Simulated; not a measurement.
Start from `C#[C][GeH2][NH2]` and change one atom or group to get `C#[C][GeH2][SiH3]`.

PBE0-D4/def2-TZVP geometries, multiplicity 1. Each molecule was computed in one conformer, which needn't be the lowest.

Scalar relativity is left out up to krypton.

```csv
property,`C#[C][GeH2][NH2]`
size of the dipole moment (B3LYP/def2-TZVPP) / D,1.08
HOMO–LUMO gap (ωB97M-V/def2-TZVPP) / eV,11.61
HOMO energy (PBE0/def2-TZVPP) / eV,-7.57
HOMO energy (PBE/def2-TZVPP) / eV,-6.13
HOMO–LUMO gap (PBE/def2-TZVPP) / eV,5.12
LUMO energy (ωB97M-V/def2-TZVPP) / eV,1.68
```

Question: Give the same properties after the change, and the shifts. (Best estimate.)

Answer: Computed: 
```json
{"property": "size of the dipole moment (B3LYP/def2-TZVPP) / D", "`C#[C][GeH2][SiH3]`": "0.34", "shift": "-0.74"}
{"property": "HOMO–LUMO gap (ωB97M-V/def2-TZVPP) / eV", "`C#[C][GeH2][SiH3]`": "11.67", "shift": "0.06"}
{"property": "HOMO energy (PBE0/def2-TZVPP) / eV", "`C#[C][GeH2][SiH3]`": "-7.80", "shift": "-0.23"}
{"property": "HOMO energy (PBE/def2-TZVPP) / eV", "`C#[C][GeH2][SiH3]`": "-6.68", "shift": "-0.55"}
{"property": "HOMO–LUMO gap (PBE/def2-TZVPP) / eV", "`C#[C][GeH2][SiH3]`": "5.76", "shift": "0.64"}
{"property": "LUMO energy (ωB97M-V/def2-TZVPP) / eV", "`C#[C][GeH2][SiH3]`": "1.78", "shift": "0.10"}
```

With PBE0 the HOMO falls by 0.23 eV and the LUMO rises by 0.10 eV, so the gap widens by about 0.33 eV. PBE moves the HOMO by -0.55 eV and ωB97M-V by 0.04 eV. Dipoles are sizes alone; their direction can turn.

B3LYP here is the variant with VWN-RPA as its local correlation; programs differ in this.

Positive LUMOs are unbound, so they and the gaps depend on the basis.

Wall times of runs on species here (9 to 10 atoms): PBE0-D4/def2-TZVPP single point (2 runs), 2.9 to 3 s each on 2 to 4 threads; B97M-V/def2-TZVPP single point, 10 s on 2 threads; wB97M-V/def2-TZVPP single point (2 runs), 11 to 12 s each on 2 to 4 threads; PBE0-D4/def2-TZVP relaxation (2 runs), 17 to 27 s each on 2 to 4 threads; PBE0-D4/def2-TZVP vibrational analysis, 2.3 min on 2 threads. They ran on Arm Neoverse V1 or Arm Neoverse V2. The hosts were shared with other jobs. The program was a development build.
